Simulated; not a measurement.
Consider the ligand exchange at a B–C bond: `BCB` + `[SiH3]C[AsH2]` → `B[AsH]C[SiH3]` + `BC`.

Gas-phase electronic energies from the program, PBE0-D4/def2-TZVP geometries. CBS: MP2 limit from def2 TZ/QZ plus the TZ coupled-cluster correction, frozen cores. This one scheme is used for every species. DFT in def2-TZVPP. For As outer-core shells are correlated without core-valence functions, which leaves a few kJ/mol of doubt a bond. Scalar relativity is left out up to krypton. One conformer a species, not always the lowest.

`BCB`:

Cartesian coordinates in Å:
```
B -0.378 1.091 0.579
C 0.606 -0.035 0.169
B -0.167 -1.106 -0.644
H -0.937 1.729 -0.266
H -0.605 1.331 1.729
H 1.221 -0.427 0.977
H 1.217 0.455 -0.612
H -0.254 -2.236 -0.260
H -0.703 -0.801 -1.670
```

`[SiH3]C[AsH2]`:

Z-matrix (Å, degrees):
```
Si
C 1 1.867
H 1 1.487 2 109.7
H 1 1.491 2 111.7 3 120.3
H 1 1.487 2 109.7 3 -119.5
As 2 1.981 1 114.3 3 59.8
H 2 1.093 1 111.0 3 -60.9
H 2 1.093 1 111.0 3 -179.5
H 6 1.526 2 95.8 1 -45.9
H 6 1.526 2 95.8 1 46.2
```

`B[AsH]C[SiH3]`:

```xyz
12

B     1.249    1.780   -0.219
As    1.662   -0.119    0.115
C     0.013   -0.854    0.909
Si   -1.442   -0.712   -0.254
H     0.613    2.391    0.587
H     1.788    2.346   -1.120
H     1.575   -0.678   -1.291
H     0.206   -1.886    1.207
H    -0.163   -0.276    1.819
H    -1.677    0.725   -0.559
H    -1.139   -1.424   -1.524
H    -2.686   -1.293    0.328
```

`BC`:

Z-matrix (Å, degrees):
```
C
B 1 1.548
H 1 1.091 2 115.2
H 1 1.105 2 103.3 3 -114.8
H 1 1.091 2 115.2 3 130.4
H 2 1.199 1 120.9 3 -157.0
H 2 1.199 1 120.9 3 26.7
```

```csv
level,ΔE (kJ/mol)
r2SCAN,-6.8
HF/def2-QZVPP,0.7
MP2/CBS(def2),-10.1
CCSD/CBS(def2),-7.2
```

**Question.** What does CCSD(T)/CBS give? (Best estimate.)

**Answer.** The calculation gave: -8.9 kJ/mol. The listed levels differ from it by 2.1, 9.6, -1.2, 1.7 kJ/mol.

Largest T1 diagnostic among the species: 0.014.

The D4 term adds −3.2 kJ/mol with B3LYP and −1.9 kJ/mol with PBE0; it sums over pairs of atoms, weighted by their polarisabilities, and B3LYP, whose exchange is more repulsive, gets the larger term. In def2-TZVPP, CCSD(T) changes the Hartree–Fock value by −7.8 kJ/mol (the triples alone add −1.7 kJ/mol) and MP2 changes it by −9.1 kJ/mol.

B3LYP here is the variant with VWN-RPA as its local correlation; programs differ in this.

CCSD(T)/CBS has its own doubt, a few kJ/mol and more with outer-core shells, so smaller differences from it don't rank the levels.

Wall times of runs on species here (7 to 12 atoms): PBE0-D4/def2-TZVPP single point (4 runs), 1.3 to 5.5 s each on 2 to 4 threads; CCSD(T)/def2-QZVPP single point, 6.5 s on one NVIDIA H100 GPU, with 2 threads; PBE0-D4/def2-TZVP relaxation (4 runs), 12 s to 2.7 min each on 2 to 4 threads; MP2/def2-QZVPP single point (3 runs), 12 to 45 s each on 2 to 4 threads; PBE0-D4/def2-TZVP vibrational analysis (3 runs), 38 s to 3.5 min each on 2 threads; CCSD(T)/def2-TZVPP single point (4 runs), 7 s to 2.7 min each on 2 to 4 threads. They ran on Arm Neoverse V1 or Arm Neoverse V2 (where recorded). Some hosts and some GPUs were shared, so the times are rough. The program was a development build.
